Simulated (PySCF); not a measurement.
# Radial density of At(72+) (astatine, charge +72)

UHF, [Ne] 3s2 3p1, 2P determinant. Computed with PySCF 2.14 in an even-tempered Gaussian basis (17 s from 23 bohr⁻², ratio 2.5; 12 p from 30 bohr⁻², ratio 2.5; 4 d from 110 bohr⁻², ratio 2.7; 4 f from 170 bohr⁻², ratio 2.7), with the spin-free X2C one-electron Hamiltonian (Gaussian nucleus).

```
r (bohr)  4πr²ρ (e/bohr)  4πr²(ρα − ρβ)
  0.0189           96.09         1.8886
  0.0317           117.4         3.2772
  0.0534           132.4         1.1641
  0.0898           50.70         1.8505
   0.151           27.37         8.0519
   0.254           3.798         1.3318
   0.427         0.02030         0.0057
```

Densities and radii are taken from the X2C orbitals without a picture-change correction, which distorts them close to the nucleus.

Spin-orbit coupling, absent here, splits the open shell strongly.
